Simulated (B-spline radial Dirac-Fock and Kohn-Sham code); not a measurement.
## Auger decay of the 4s hole in Bk⁶⁺

System: the Bk⁶⁺ ion in the configuration [Rn] 5f5.

The run's input, task.json:

```json
{"items": [{
  "Z": 97,
  "q": 6,
  "cfg": [[1, 0, 2], [2, 0, 2], [2, 1, 6], [3, 0, 2], [3, 1, 6], [3, 2, 10], [4, 0, 2], [4, 1, 6], [4, 2, 10], [4, 3, 14], [5, 0, 2], [5, 1, 6], [5, 2, 10], [5, 3, 5], [6, 0, 2], [6, 1, 6]],
  "A": 247,
  "rrms": 5.8153,
  "do": ["binding", "quiet", "decay"],
  "holes": ["K", "L1", "L2", "L3", "M1", "M2", "M3", "M4", "M5", "N1", "N2", "N3", "N4", "N5", "N6", "N7"]
}]}
```

Run with: `python xray_run.py task.json out`

The computed values come from a B-spline atomic structure program: independent-particle rates on relativistic LDA orbitals of the hole state (multipoles up to L = 3, Coulomb Auger matrix elements, transition energies from Dirac-Fock). Kinetic energies are configuration averages from the vacuum level; the two-hole energies are estimated from single-hole states.

```
transition  kinetic energy (eV)  width (meV)  share (%)
   N1-N2P1                26.57          226        2.1
   N1-N3O2                47.07          997        9.1
   N1-N2P2                55.58          198        1.8
   N1-N2P3                73.43          281        2.6
   N1-N2O6                73.72          384        3.5
   N1-N2O7                75.60          426        3.9
   N1-N3O3                128.5          806        7.3
   N1-N3O4                247.2          685        6.2
   N1-N3O5                259.9          854        7.8
   N1-N4O1                263.8          341        3.1
   N1-N5O1                320.5          472        4.3
   N1-N3P1                340.6          174        1.6
   N1-N4O2                342.5          126        1.1
   N1-N3P2                369.3          191        1.7
   N1-N3P3                387.5          158        1.4
   N1-N5O2                398.8          182        1.7
   N1-N5O3                479.9          120        1.1
   N1-N6N6                587.3          178        1.6
   N1-N6N7                601.1          329        3.0
   N1-N7N7                617.3          292        2.7
   N1-N6O1                710.7          407        3.7
   N1-N7O1                725.6          526        4.8
   N1-N6O3                870.0          285        2.6
   N1-N7O3                885.0          285        2.6
```

Coster-Kronig rates are the weakest part of this model and often come out 1.5 to 2.5 times too large. The listed channels hold 81 % of the non-radiative rate. Summed by principal shells, of 11.0 eV in all: NNO 69.7 %, NNP 15.2 %, NNN 10.3 %, NOO 4.0 %, NOP 0.9 %.
